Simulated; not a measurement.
CH3Si, charge +1, singlet, at a GFN2-xTB geometry (a state made from the parent by changing its charge); R2SCAN/def2-SV(P).

The program was given this input:
Input:
```yaml
crystal:
  periodic: [false, false, false]
  atoms:
    - {symbol: C, position_ang: [-1.13716140, 0.13829915, 0.00803847]}
    - {symbol: Si, position_ang: [0.58617086, -0.07128885, -0.00414358]}
    - {symbol: H, position_ang: [-1.81304633, -0.69659217, 0.17657780]}
    - {symbol: H, position_ang: [-1.59552052, 1.11113481, -0.15248302]}
    - {symbol: H, position_ang: [2.02514325, -0.24629361, -0.01431551]}
basis:
  gaussian:
    orbitals: def2-SV_P_.json
hamiltonian:
  xc: r2scan
total_charge: 1
scf: {lower_state_search: off}
```
The basis file holds def2-SV(P) in the JSON format of the Basis Set Exchange.

What the program printed (banner, timings and long lists left out):

```
Functional definition: r2SCAN
these checks for a lower state are left out or cut short: stability, starts, cluster_reference, orbital_swaps, neighbouring_geometries, increment
406 factors; integrals over basis functions are off by at most 7.8e-4 eV
mean field evaluation 1: about -8926.7795 eV, gradient 8.2e1 eV
mean field evaluation 2: about -8816.1693 eV, gradient 1.4e2 eV
mean field evaluation 4: about -8945.0050 eV, gradient 2.2e1 eV
mean field evaluation 8: about -8946.8327 eV, gradient 2.6e-1 eV
mean field evaluation 16: about -8946.8316 eV, gradient 4.8e-7 eV
mean field -8946.83155816 eV, -328.7899953820 hartree, gradient 6.2e-7 eV, S^2 0.000000; 0 other end points of the search recorded, 0 dependent functions left out
reference -8946.83156531 eV, -328.7899956451 hartree; 11, 11 occupied and 27, 27 virtual orbitals, 406 factors
Total energy: -8946.83156531 eV, -328.7899956451 hartree
Checks for a lower state left out: stability, starts, cluster_reference, orbital_swaps, neighbouring_geometries, increment
```
